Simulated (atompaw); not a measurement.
# Plane-wave convergence, PAW (atompaw) potential for Cl

```
Element                 : chlorine
Generator               : atompaw 4.2.0.5
Type                    : PAW
Functional              : LDA (PW92)
Relativity              : scalar-relativistic
Frozen core             : [Ne]
Valence charge          : 7
Reference configuration : 3s2 3p5
Partial waves           : 3s (bound): rc 1.75 bohr; 3s channel at -0.2 Ry: rc 1.75 bohr; 3p (bound): rc 1.75 bohr; 3p channel at 3.3 Ry: rc 1.75 bohr; 3d channel at 0.3 Ry: rc 1.75 bohr; 3d channel at 2.5 Ry: rc 1.75 bohr
Local potential         : troulliermartins scheme with l = 3 at 0.5 Ry, radius 1.65 bohr
Core correction         : smooth core density matched at 0.94 bohr
Augmentation charge     : gaussian compensation charge, radius 1.35 bohr; PAW radius 1.75 bohr; waves and projectors: custom polynom2 7 10 vanderbiltortho
```

The pseudo-atom Hamiltonian at the reference potential is diagonalised in spherical Bessel functions j_l(qr) that vanish at 20 bohr, with q² up to the cutoff. All-electron valence levels (Ry): 3s -1.5209, 3p -0.6396.

How do the lowest levels (Ry) of each channel move with the cutoff, and are there ghosts?

| cutoff (Ry) | s #1 | s #2 | p #1 | p #2 | d #1 | d #2 | f #1 | f #2 | Σ f·Δε (mRy) |
| --- | --- | --- | --- | --- | --- | --- | --- | --- | --- |
| 8 | -1.5195 | -0.0217 | -0.5681 | 0.0374 | 0.0753 | 0.1688 | 0.1191 | 0.2570 | 359.8 |
| 10 | -1.5207 | -0.0218 | -0.6066 | 0.0367 | 0.0753 | 0.1679 | 0.1191 | 0.2570 | 165.0 |
| 12 | -1.5208 | -0.0219 | -0.6266 | 0.0363 | 0.0752 | 0.1670 | 0.1191 | 0.2570 | 64.7 |
| 15 | -1.5208 | -0.0219 | -0.6373 | 0.0361 | 0.0752 | 0.1664 | 0.1191 | 0.2570 | 11.2 |
| 18 | -1.5209 | -0.0219 | -0.6391 | 0.0361 | 0.0751 | 0.1660 | 0.1191 | 0.2570 | 2.5 |
| 21 | -1.5209 | -0.0219 | -0.6395 | 0.0360 | 0.0751 | 0.1659 | 0.1191 | 0.2570 | 0.4 |
| 25 | -1.5209 | -0.0219 | -0.6395 | 0.0360 | 0.0751 | 0.1659 | 0.1191 | 0.2570 | 0.1 |
| 30 | -1.5209 | -0.0219 | -0.6395 | 0.0360 | 0.0751 | 0.1659 | 0.1191 | 0.2570 | 0.1 |
| 400 | -1.5209 | -0.0219 | -0.6396 | 0.0360 | 0.0751 | 0.1659 | 0.1191 | 0.2570 | 0.0 |

Result: no extra level below or beside the all-electron valence levels (s, p, d, f tested); 10 mRy is reached at 18 Ry and 1 mRy at 21 Ry.

The atompaw run behind this took 1.2 s on one thread (processor not recorded).
